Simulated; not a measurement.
Geometry (Å), basis def2-TZVPD:
```xyz
4

C     -0.74598     0.07955     0.23256
F      0.73299    -0.10811    -0.07053
H     -0.92134     1.08749    -0.22113
H     -1.19965    -0.59178    -0.53947
```

Output of a run of the program:

```
WARN dft: RAYON_NUM_THREADS=1 ignored (pool sized by the plan → 1); use --threads N
Functional definition: r2SCAN
integrals: 0.02 GiB planned
473 factors; their error is unknown
mean field: 0.19 GiB planned
mean field evaluation 1: about -3773.6508 eV, gradient 7.8e1 eV
mean field evaluation 2: about -3739.4165 eV, gradient 1.4e2 eV
mean field evaluation 4: about -3783.2724 eV, gradient 1.8e1 eV
mean field evaluation 8: about -3784.1185 eV, gradient 3.4e-1 eV
mean field evaluation 16: about -3784.1187 eV, gradient 1.2e-5 eV
mean field -3784.11865634 eV, -139.0637956527 hartree, gradient 1.2e-5 eV, S^2 0.000000; 0 other end points of the search recorded, 0 dependent functions left out
the calculation of the forces begins
reference -3784.11866861 eV, -139.0637961038 hartree; 9, 9 occupied and 86, 86 virtual orbitals, 473 factors
Total energy: -3784.11866861 eV, -139.0637961038 hartree
Atom 0 at    -0.745985     0.079548     0.232555 Å, force     0.050890     0.002801    -0.059264 eV/Å
Atom 1 at     0.732988    -0.108110    -0.070525 Å, force    -0.078453     0.010304     0.014231 eV/Å
Atom 2 at    -0.921336     1.087487    -0.221131 Å, force     0.013115    -0.010573     0.021754 eV/Å
Atom 3 at    -1.199645    -0.591781    -0.539474 Å, force     0.014448    -0.002532     0.023278 eV/Å
Dipole moment:     0.350419     0.023837    -0.432090 e Å
```

### Question
Write an input that produces this run.

### Answer
This is not unique; one that fits is 
Input:
```yaml
crystal:
  periodic: [false, false, false]
  atoms:
    - {symbol: C, position_ang: [-0.74598462, 0.07954784, 0.23255547]}
    - {symbol: F, position_ang: [0.73298763, -0.10811036, -0.07052530]}
    - {symbol: H, position_ang: [-0.92133566, 1.08748682, -0.22113066]}
    - {symbol: H, position_ang: [-1.19964527, -0.59178060, -0.53947446]}
basis:
  gaussian:
    orbitals: def2-TZVPD
hamiltonian:
  xc: {name: r2SCAN}
total_charge: -1
output: {forces: true}
```
